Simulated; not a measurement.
One change: `OBC(F)Cl` becomes `C=CC(F)Cl`.

PBE0-D4/def2-TZVP geometries, multiplicity 1. Each molecule was computed in one conformer, which needn't be the lowest.

```tsv
property	`OBC(F)Cl`
size of the dipole moment (B3LYP/def2-TZVPP) / D	1.18
size of the dipole moment (ωB97M-V/def2-TZVPP) / D	1.19
HOMO–LUMO gap (PBE0/def2-TZVPP) / eV	7.64
size of the dipole moment (PBE/def2-TZVPP) / D	1.15
HOMO energy (PBE0/def2-TZVPP) / eV	-8.53
LUMO energy (B3LYP/def2-TZVPP) / eV	-1.14
```

(1) What does the change do to each property? (Estimate.)

Answers

(1) The program gave:
| property | `C=CC(F)Cl` | shift |
| --- | --- | --- |
| size of the dipole moment (B3LYP/def2-TZVPP) / D | 2.00 | 0.82 |
| size of the dipole moment (ωB97M-V/def2-TZVPP) / D | 1.99 | 0.80 |
| HOMO–LUMO gap (PBE0/def2-TZVPP) / eV | 7.54 | -0.10 |
| size of the dipole moment (PBE/def2-TZVPP) / D | 1.90 | 0.75 |
| HOMO energy (PBE0/def2-TZVPP) / eV | -8.20 | 0.33 |
| LUMO energy (B3LYP/def2-TZVPP) / eV | -0.90 | 0.24 |

With PBE0 the HOMO rises by 0.33 eV and the LUMO rises by 0.23 eV, so the gap narrows by about 0.10 eV. PBE moves the HOMO by 0.03 eV and ωB97M-V by 0.40 eV. The zero-point energy changes by 39.1 kJ/mol with +3 modes. Dipoles are sizes alone; their direction can turn.

B3LYP here is the variant with VWN-RPA as its local correlation; programs differ in this.

Positive LUMOs are unbound, so they and the gaps depend on the basis.

Wall times of runs on species here (8 to 9 atoms): PBE0-D4/def2-TZVPP single point (2 runs), 3.3 to 3.6 s each; B97M-V/def2-TZVPP single point (2 runs), 9 to 12 s each; wB97M-V/def2-TZVPP single point (2 runs), 12 to 14 s each; PBE0-D4/def2-TZVP relaxation (2 runs), 30 to 39 s each; PBE0-D4/def2-TZVP vibrational analysis (2 runs), 2.3 to 2.5 min each. They ran on 2 threads of AMD EPYC 7B13 or Arm Neoverse V1. The hosts were shared, and the program was a development build.
